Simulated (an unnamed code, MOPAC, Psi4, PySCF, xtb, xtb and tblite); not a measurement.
Internal rotation in SMILES OC(=O)C(=O)O (C₂H₂O₄). Scanned: dihedral O1–C2–C4–O5; all other coordinates were relaxed at B3LYP-D3(BJ)/def2-SVP. Points at φ and −φ are mirror images.

Geometry of the scan point at 120° (Å):
```
8

O     -0.9820     0.8822    -1.1721
C     -0.6974     0.2631    -0.0233
O     -1.4710     0.0724     0.8746
C      0.7511    -0.2321    -0.0101
O      1.4381     0.3196     0.9937
O      1.1809    -1.0420    -0.7849
H     -1.9237     1.1305    -1.1417
H      2.3322    -0.0674     0.9796
```

- GFN2-xTB, on its own relaxed geometries (the stored frames are those of B3LYP-D3(BJ)/def2-SVP) (xtb and tblite)
- PBE0/def2-TZVP // B3LYP-D3(BJ)/def2-SVP (Psi4)
- PBE0-D3(BJ)/def2-TZVP // B3LYP-D3(BJ)/def2-SVP (Psi4)
- PBE/def2-TZVP // B3LYP-D3(BJ)/def2-SVP (Psi4)
- PBE-D3(BJ)/def2-TZVP // B3LYP-D3(BJ)/def2-SVP (Psi4)
- M06-2X/def2-TZVP // B3LYP-D3(BJ)/def2-SVP (Psi4)
- RHF/cc-pVTZ // B3LYP-D3(BJ)/def2-SVP (unnamed code)
- MP2/cc-pVTZ = MP2 on RHF/cc-pVTZ, frozen core // B3LYP-D3(BJ)/def2-SVP in the unnamed code
- CCSD/cc-pVTZ = CCSD on RHF/cc-pVTZ, frozen core // B3LYP-D3(BJ)/def2-SVP (unnamed code)
- CCSD(T)/cc-pVTZ = CCSD(T) on RHF/cc-pVTZ, frozen core // B3LYP-D3(BJ)/def2-SVP run with the unnamed code
- PM7, restricted, heats of formation // B3LYP-D3(BJ)/def2-SVP (MOPAC)
- PM3, restricted, heats of formation // B3LYP-D3(BJ)/def2-SVP (MOPAC)
- GFN1-xTB // B3LYP-D3(BJ)/def2-SVP (xtb)
- RKS-B3LYP/6-31G* = restricted B3LYP/6-31G*, spherical d // B3LYP-D3(BJ)/def2-SVP run with PySCF
- RHF/LANL2DZ = PySCF with restricted Hartree-Fock/LANL2DZ // B3LYP-D3(BJ)/def2-SVP
- RKS-M06-2X/6-31G* = restricted M06-2X/6-31G*, spherical d // B3LYP-D3(BJ)/def2-SVP in PySCF 2.14.0
- RKS-LDA (SVWN5)/6-31G* = PySCF 2.14.0 with restricted LDA (SVWN5)/6-31G*, spherical d // B3LYP-D3(BJ)/def2-SVP

Least-squares fit of E(φ) = a0 + Σ (a_n cos nφ + b_n sin nφ), n = 1 to 4, to the 12 scan points, in kcal/mol above the lowest point of each profile (levels whose profile four harmonics don't fit are not listed):

| method | a0 | a1 | b1 | a2 | b2 | a3 | b3 | a4 | b4 | rms of fit |
|---|---|---|---|---|---|---|---|---|---|---|
| GFN2-xTB | 0.39 | 0.14 | 0.00 | 0.40 | 0.00 | 0.02 | 0.00 | 0.01 | 0.00 | 0.00 |
| PBE0/def2-TZVP | 0.43 | 0.26 | 0.00 | -0.17 | 0.00 | 0.01 | 0.00 | 0.01 | 0.00 | 0.00 |
| PBE0-D3(BJ)/def2-TZVP | 0.43 | 0.26 | 0.00 | -0.17 | 0.00 | 0.01 | 0.00 | 0.01 | 0.00 | 0.00 |
| PBE/def2-TZVP | 0.22 | 0.17 | 0.00 | -0.02 | 0.00 | 0.01 | 0.00 | 0.00 | 0.00 | 0.01 |
| PBE-D3(BJ)/def2-TZVP | 0.22 | 0.17 | 0.00 | -0.03 | 0.00 | 0.01 | 0.00 | 0.00 | 0.00 | 0.01 |
| M06-2X/def2-TZVP | 0.74 | 0.24 | 0.00 | -0.50 | 0.00 | 0.04 | 0.00 | 0.04 | 0.00 | 0.00 |
| RHF/cc-pVTZ | 0.33 | 0.40 | 0.00 | 0.06 | 0.00 | 0.03 | 0.00 | 0.04 | 0.00 | 0.00 |
| MP2/cc-pVTZ | 0.75 | 0.26 | 0.00 | -0.49 | 0.00 | 0.05 | 0.00 | 0.05 | 0.00 | 0.01 |
| CCSD/cc-pVTZ | 0.61 | 0.28 | 0.00 | -0.32 | 0.00 | 0.06 | 0.00 | 0.05 | 0.00 | 0.00 |
| CCSD(T)/cc-pVTZ | 0.67 | 0.27 | 0.00 | -0.39 | 0.00 | 0.06 | 0.00 | 0.05 | 0.00 | 0.01 |
| PM7 | 1.40 | -0.17 | 0.00 | 1.46 | 0.00 | 0.02 | 0.00 | 0.06 | 0.00 | 0.02 |
| PM3 | 1.70 | 0.02 | 0.00 | 1.74 | 0.00 | -0.06 | 0.00 | 0.04 | 0.00 | 0.01 |
| GFN1-xTB | 0.18 | 0.20 | 0.00 | 0.18 | 0.00 | 0.02 | 0.00 | 0.00 | 0.00 | 0.01 |
| RKS-B3LYP/6-31G* | 0.84 | 0.16 | 0.00 | -0.67 | 0.00 | 0.06 | 0.00 | 0.06 | 0.00 | 0.01 |
| RHF/LANL2DZ | 0.30 | 0.07 | 0.00 | 0.36 | 0.00 | 0.08 | 0.00 | 0.12 | 0.00 | 0.02 |
| RKS-M06-2X/6-31G* | 1.31 | 0.16 | 0.00 | -1.18 | 0.00 | 0.09 | 0.00 | 0.12 | 0.00 | 0.01 |
| RKS-LDA (SVWN5)/6-31G* | 1.17 | 0.11 | 0.00 | -1.00 | 0.00 | 0.07 | 0.00 | 0.02 | 0.00 | 0.01 |
